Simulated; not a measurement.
Ac2+, 87 electrons, occupied as [Rn] 7s1.

All-electron calculation, scalar-relativistic Kohn-Sham, r2SCAN, spin-unpolarised, spherical densities, finite nucleus; meta-GGA in the generalised Kohn-Sham scheme; Fermi nuclear charge, rms radius 5.6697 fm. Program: a radial shooting solver on a logarithmic mesh with Libxc functionals.

Energy parts (eV):
| part | energy |
|---|---|
| total | -699167.14 |
| kinetic | 810798.90 |
| electron-nucleus | -1758769.40 |
| Hartree | 260906.85 |
| exchange-correlation | -12103.49 |

Orbitals (lengths in bohr, moments of r in powers of bohr; <r^-3> diverges for s and p1/2; r(max) is where P^2 peaks):
| orbital | occ. | eigenvalue (eV) | r(max) | <r^-3> |
|---|---|---|---|---|
| 1s | 2 | -107128.0 | 0.008616 | - |
| 2s | 2 | -19824.12 | 0.05078 | - |
| 2p | 6 | -16655.39 | 0.04302 | 41320 |
| 3s | 2 | -4968.469 | 0.1434 | - |
| 3p | 6 | -4077.611 | 0.1454 | 9917 |
| 3d | 10 | -3261.283 | 0.1188 | 1131 |
| 4s | 2 | -1253.640 | 0.3203 | - |
| 4p | 6 | -961.1307 | 0.3406 | 2555 |
| 4d | 10 | -651.0606 | 0.3444 | 263.8 |
| 4f | 14 | -318.0471 | 0.3027 | 57.58 |
| 5s | 2 | -281.0584 | 0.6750 | - |
| 5p | 6 | -192.9289 | 0.7484 | 566.4 |
| 5d | 10 | -95.9203 | 0.8558 | 46.50 |
| 6s | 2 | -55.5659 | 1.467 | - |
| 6p | 6 | -34.4571 | 1.741 | 91.64 |
| 7s | 1 | -14.3672 | 3.489 | - |

The highest occupied level is 7s at -14.367 eV. For comparison, the ionisation energy in NIST's Atomic Spectra Database is 17.44 eV (semi-empirical). In exact Kohn-Sham theory the highest level is minus the ionisation energy, but local and semilocal functionals leave it too shallow, through self-interaction and a potential that decays too fast; potentials with the right tail come closer. The density falls to 0.001 e/bohr^3 at r = 4.57 bohr. Summed over all electrons, <r^2> = 68.52 bohr^2, which gives a Langevin (diamagnetic) susceptibility term of -54.3 x 10^-6 cm^3/mol.

Beside tabulated values, note that spin-unpolarised runs miss the spin-polarisation part of the exchange energy of open shells, and scalar-relativistic runs lack spin-orbit coupling.

Run time: the calculation behind this took 0.17 s of wall time on one thread (processor not recorded).
